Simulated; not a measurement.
`[CH3][Ge][F]` + `[ZnH][Br]` → `[CH3][Ge][Br]` + `[F][ZnH]`  (redistribution)

Program: an electronic-structure code. Geometries: PBE0-D4/def2-TZVP. ΔE: electronic, gas phase. CCSD(T)/CBS is the MP2 limit (def2-TZVPP, def2-QZVPP) plus CCSD(T) − MP2 in def2-TZVPP, frozen cores. Functionals use def2-TZVPP. For Br, Ge outer-core shells are correlated without core-valence functions, which leaves a few kJ/mol of doubt a bond. Scalar relativity is left out up to krypton.

| level | ΔE (kJ/mol) |
| --- | --- |
| ωB97M-V | 51.1 |
| BLYP | 40.1 |
| BHLYP | 54.1 |
| CCSD/def2-SVP | 54.4 |

(1) What does CCSD(T)/CBS give? (An estimate is asked.)

Largest T1 diagnostic among the species: 0.018.

Answers

(1) The program gave: +45.8 kJ/mol. The listed levels differ from it by 5.3, -5.7, 8.3, 8.6 kJ/mol.

In def2-TZVPP, CCSD(T) changes the Hartree–Fock value by −18.8 kJ/mol (the triples alone add −2.4 kJ/mol) and MP2 by −21.6 kJ/mol. From PBE to PBE0 (25 % exact exchange), in def2-TZVPP and without D4, ΔE moves by +7.0 kJ/mol.

Wall times of runs on species here (3 to 6 atoms): PBE0-D4/def2-TZVPP single point (4 runs), 0.81 to 2.5 s each; PBE0-D4/def2-TZVP vibrational analysis (3 runs), 9.5 s to 2.2 min each. They ran on 2 threads of AMD EPYC 7R13 (where recorded). Some hosts were shared, so the times are rough. The program was a development build.
